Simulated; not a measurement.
`CB[SiH2][SiH2]F` → `CB[SiH3]` + `F[SiH]` at 400 K and 1 bar (silylene formation by 1,1-elimination).

Program: an electronic-structure code. Geometries: PBE0-D4/def2-TZVP. ΔE: electronic, gas phase. CCSD(T)/CBS adds triple-zeta CCSD(T) − MP2 to the extrapolated MP2 energy (def2 sets, frozen cores). This one scheme is used for every species. One conformer a species, not always the lowest.

```
          species  CCSD(T)/CBS energy (Eh)  H − E (kJ/mol)  S (J/(mol·K))
`CB[SiH2][SiH2]F`               -745.64685           265.8          444.6
       `CB[SiH3]`               -356.10570           218.4          345.4
         `F[SiH]`               -389.46371            36.4          250.8
```

H − E and S are ideal-gas, rigid-rotor, harmonic terms from PBE0-D4/def2-TZVP, for one conformer and one mirror image of each species. 1 Eh = 2625.50 kJ/mol, R = 8.31446 J/(mol·K).

Question: By hand: ΔE, ΔH, ΔS and ΔG.

Answer: ΔE = (-356.10570) + (-389.46371) − (-745.64685) = 0.07744 Eh = 203.3 kJ/mol. Δ(H − E) = 218.4 + 36.4 − 265.8 = -11.0, so ΔH = 192.3 kJ/mol. ΔS = 345.4 + 250.8 − 444.6 = 151.6 J/(mol·K). ΔG = 192.3 − 400 × (151.6)/1000 = 131.7 kJ/mol.

Question: By hand: the equilibrium constant, and the temperature at which ΔG would vanish if ΔH and ΔS stayed fixed.

Answer: log₁₀ K = −ΔG/(RT ln 10) = -17.2. ΔG = 0 at ΔH/ΔS = 1268 K.

The number of gas molecules changes by +1, which sets the sign of ΔS. A doubt of 5 kJ/mol in ΔE shifts log₁₀ K by 0.7 here. Other conformers and mirror images would add mixing entropy, several J/(mol·K) or more a flexible species. Modes under 60 cm⁻¹, often nearly free rotors, make the harmonic entropy too high. These are equilibria of isolated gas molecules and say nothing of rates. Largest T1 diagnostic: 0.015 (customary marks: 0.02 for closed shells, 0.045 for open ones).

Wall times of runs on species here (3 to 13 atoms): PBE0-D4/def2-TZVP relaxation (3 runs), 3 to 54 s each; PBE0-D4/def2-TZVP vibrational analysis (3 runs), 3.7 s to 3.1 min each. They ran on 2 to 4 threads of Arm Neoverse V2 (where recorded). Some hosts were shared with other jobs. The program was a development build.
